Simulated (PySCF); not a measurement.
Someone meant to run PySCF with PBE0/cc-pVDZ, IEF-PCM(water) on ClSi, charge +1, singlet, geometry from GFN2-xTB (a state made from the parent by changing its charge).

The PySCF input:
```python
from pyscf import gto, scf, dft, solvent

mol = gto.Mole()
mol.atom = '''
    Si   -0.00000000   -0.00000000   -1.05277732
    Cl    0.00000000    0.00000000    0.86699308
'''
mol.basis = 'cc-pvdz'
mol.charge = 1
mol.verbose = 3
mol.build()

mf = dft.RKS(mol)
mf.xc = 'pbe0'
mf = mf.PCM()
mf.with_solvent.method = 'IEF-PCM'
mf.with_solvent.eps = 'water'
mf.kernel()
```

It wrote (shortened):

```
WARN: PCM is an experimental feature. It is still in testing.
Features and APIs may be changed in the future.

Traceback (most recent call last):
  File "input.py", line 18, in <module>
  File "<string>", line 2, in kernel
  File "site-packages/pyscf/scf/hf.py", line 2099, in scf
  File "site-packages/pyscf/scf/hf.py", line 132, in kernel
  File "site-packages/pyscf/solvent/_attach_solvent.py", line 88, in get_veff
  File "site-packages/pyscf/solvent/ddcosmo.py", line 764, in kernel
  File "site-packages/pyscf/solvent/pcm.py", line 470, in _get_vind
  File "site-packages/pyscf/solvent/pcm.py", line 433, in build
TypeError: unsupported operand type(s) for -: 'str' and 'float'
```

Q: Diagnose this run.

A: Eps was given the solvent's name. The run stops with an error: `TypeError: unsupported operand type(s) for -: 'str' and 'float'`. Mend: 78.3553.
```diff
 mf.with_solvent.method = 'IEF-PCM'
-mf.with_solvent.eps = 'water'
+mf.with_solvent.eps = 78.3553
 mf.kernel()
```
The mended run converges to -749.21349 Eh.
